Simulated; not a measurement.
## Molecular dynamics of BClH5OP

Input:

```yaml
crystal:
  periodic: [false, false, false]
  atoms:
    - { symbol: B, position_ang: [0.254801, 0.251478, 0.264315] }
    - { symbol: O, position_ang: [-0.154663, -0.309391, 1.658082] }
    - { symbol: H, position_ang: [-1.11211, -0.52683, 1.626278] }
    - { symbol: Cl, position_ang: [1.771801, -0.487383, -0.356782] }
    - { symbol: H, position_ang: [-0.666689, 0.368268, -0.500988] }
    - { symbol: P, position_ang: [0.580844, 2.41365, 1.047699] }
    - { symbol: H, position_ang: [1.970248, 2.25981, 0.787981] }
    - { symbol: H, position_ang: [0.150394, 2.748471, -0.266502] }
    - { symbol: H, position_ang: [-0.008122, 0.970627, 1.688217] }
basis:
  gaussian: { orbitals: "6-31G*" }
hamiltonian:
  xc: revpbe
  dispersion: d4
md:
  timestep: 0.5
  n_steps: 200
  ensemble: nve
  temperature: 100.0
  initial_velocities: maxwell_boltzmann
  seed: 10292
```

Launched with:

```bash
$ dft run input.yaml --threads 1 --pin off --max-ram 2048MiB --backend cpu --events-out ev --progress --plain --runs-dir out
```

It starts at the highest image of a converged band. Of that band: Neighbouring images differ by up to 1.4 eV, so the band resolves the path poorly. A vibrational analysis at the climbing image gives one clearly imaginary mode, 1139i cm⁻¹: a first-order saddle point.

Output, in part (step lines, the closing report, with atoms numbered from 0):

```
md step     0: t =     0.00 fs  T =   100.0 K  F+E_penalty+E_count = -24610.52397388 eV  E_kin = 0.090482 eV  conserved = -24610.43349188 eV  (27 SCF iters)
[... lines left out ...]
Total energy: -24612.14623110 eV, -904.4796912809 hartree
Atom 0 at     0.113428    -1.454016     0.013093 Å, force     0.394684    -0.570803     0.677498 eV/Å
Atom 1 at    -0.284570    -1.508482     1.326298 Å, force     1.114412     0.947364    -0.358643 eV/Å
Atom 2 at    -0.886886    -2.213364     1.569415 Å, force    -0.806334    -0.513076    -0.204091 eV/Å
Atom 3 at     1.664206    -0.623531    -0.345705 Å, force    -0.567898     0.072146     0.073196 eV/Å
Atom 4 at    -0.417377    -2.080042    -0.859787 Å, force    -0.140610     0.090013    -0.176751 eV/Å
Atom 5 at     0.827057     3.746070     1.199525 Å, force     0.246930    -0.372336    -0.470373 eV/Å
Atom 6 at     1.284327     3.051667     2.365744 Å, force     0.149000     0.293830     0.166751 eV/Å
Atom 7 at    -0.481272     3.177427     1.380925 Å, force    -0.122149     0.442468     0.025573 eV/Å
Atom 8 at     0.631292     5.052329     1.784065 Å, force    -0.268036    -0.389605     0.266839 eV/Å
Dipole moment:    -0.526697    -0.329426     0.326986 e Å
```

The steps, from the saved trajectory:

```
time (fs)  T (K)  potential energy less start (eV)  conserved less start (meV/atom)
        0    100                             0.000                             0.00
        3     62                             0.035                             0.08
        6     56                             0.041                             0.05
        9     63                             0.033                             0.01
       12     48                             0.048                             0.09
       15     87                             0.012                             0.04
       18    135                            -0.032                             0.01
       21    184                            -0.075                             0.10
       24    341                            -0.218                             0.04
       27    559                            -0.415                             0.01
       30    800                            -0.633                             0.09
       33   1105                            -0.909                             0.00
       36   1353                            -1.134                            -0.01
       39   1524                            -1.287                             0.07
       42   1726                            -1.471                             0.00
       45   1883                            -1.613                             0.00
       48   1957                            -1.680                             0.06
       51   2016                            -1.734                            -0.02
       54   1954                            -1.677                             0.02
       57   1870                            -1.601                             0.09
       60   1870                            -1.601                             0.00
       63   1867                            -1.599                             0.03
       66   1865                            -1.596                             0.08
       69   1936                            -1.661                             0.01
       72   1999                            -1.718                             0.03
       75   2012                            -1.729                             0.06
       78   2064                            -1.777                            -0.02
       81   2002                            -1.720                             0.06
       84   1919                            -1.645                             0.07
       87   1920                            -1.647                             0.01
       90   1915                            -1.642                             0.08
       93   1922                            -1.648                             0.05
       96   1917                            -1.644                             0.01
       99   1874                            -1.604                             0.09
```

All steps were run. The conserved energy stayed within 0.11 meV per atom of its start (net change 0.02 meV per atom), so the integration is sound. The kinetic energy rose, since the run started high on the potential surface and went downhill. It ends in pieces (BClH2O + H3P), so much of that is their flight and rotation, not heat. A run of 0.1 ps of so small a system gives no equilibrium averages. The orbitals stay closed-shell, which can raise the energy where a bond breaks towards radicals; this wasn't checked here.

Between its relaxed ends the band would form B1–P6, O2–H9 and break P6–H9. These pairs go: B1–P6 2.32 → 5.38 Å, O2–H9 1.29 → 6.64 Å, P6–H9 1.69 → 1.44 Å. In the last frame they stand as before the step (other bonds may differ from the relaxed reactants and products). It ends as BClH2O + H3P. Pairs count as bonded within 1.25 times the sum of covalent radii (0.12 Å more for H–H).

Last frame:

```xyz
9
Properties=species:S:1:pos:R:3
B 0.113 -1.454 0.013
O -0.285 -1.508 1.326
H -0.887 -2.213 1.569
Cl 1.664 -0.624 -0.346
H -0.417 -2.080 -0.860
P 0.827 3.746 1.200
H 1.284 3.052 2.366
H -0.481 3.177 1.381
H 0.631 5.052 1.784
```

The run took 9.2 min on 1 thread of Arm Neoverse V1, with other jobs on the host, peak memory 0.12 GiB.
